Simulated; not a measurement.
Reactions of `[SiH3]N=C=CS`.

Isolated molecules relaxed with PBE0-D4/def2-TZVP; ΔE leaves out vibrations. CBS: MP2 limit from def2 TZ/QZ plus the TZ coupled-cluster correction, frozen cores. This one scheme is used for every species, atoms too. For atomizations the MP2-based limit and the directly extrapolated one differ by several kJ/mol either way, and by 10 to 25 for some Ge, Se and Sn compounds, so smaller differences from it don't rank the levels. Functionals use def2-TZVPP. B3LYP here is the variant with VWN-RPA as its local correlation; programs differ in this. No spin–orbit coupling; open shells (•) take unrestricted orbitals. Spin–orbit coupling would lower the free atoms: a little for C, S, Si. For Ge outer-core shells are correlated without core-valence functions, so the limit isn't a true one: a few kJ/mol of doubt a bond, and 10 to 20 or more in all where bonds break to atoms. Scalar relativity is left out up to krypton. One conformer a species, not always the lowest.

```tsv
reaction	r2SCAN-D4 (kcal/mol)	CCSD/CBS(def2) (kcal/mol)	B3LYP-D4 (kcal/mol)	MP2/CBS(def2) (kcal/mol)
`[SiH3]N=C=CS` → `C1=N[SiH2]CS1`	-32.2	-32.4	-28.2	-34.6
`[SiH3]N=C=CS` → `C[SiH](S)C#N`	-45.9	-52.8	-44.9	-53.8
`[SiH3]N=C=CS` → `N[SiH2]C1=CS1`	12.1	7.3	13.9	4.3
`[SiH3]N=C=CS` + GeH₄ → `[SiH3]N=C=[CH][GeH3]` + H₂S	-13.5	-14.7	-12.9	-15.2
`[SiH3]N=C=CS` → `C[SiH2]SC#N`	-30.3	-33.9	-28.9	-36.2
`[SiH3]N=C=CS` → 2 C• + 5 H• + N• + S• + Si•	875.2	851.3	876.2	885.5
```

**Question.** Give the CCSD(T)/CBS values in the same order. (Best estimate.)

**Answer.** Computed: -33.6, -52.4, 6.5, -14.7, -34.3, 868.5 kcal/mol.

Largest T1 diagnostic: 0.015, for `C1=N[SiH2]CS1`.

Wall-clock times of runs on species here (3 to 12 atoms): PBE0-D4/def2-TZVPP single point (8 runs), 0.25 to 4.9 s each; B3LYP-D4/def2-TZVPP single point (8 runs), 0.25 to 8 s each; PBE0-D4/def2-TZVP vibrational analysis (3 runs), 2.9 s to 2.2 min each; CCSD(T)/def2-TZVPP single point (8 runs), 0.3 s to 6.9 min each. They ran on 2 to 4 threads of Arm Neoverse V1 or Arm Neoverse V2 (where recorded). Some hosts were shared with other jobs. The program was a development build.
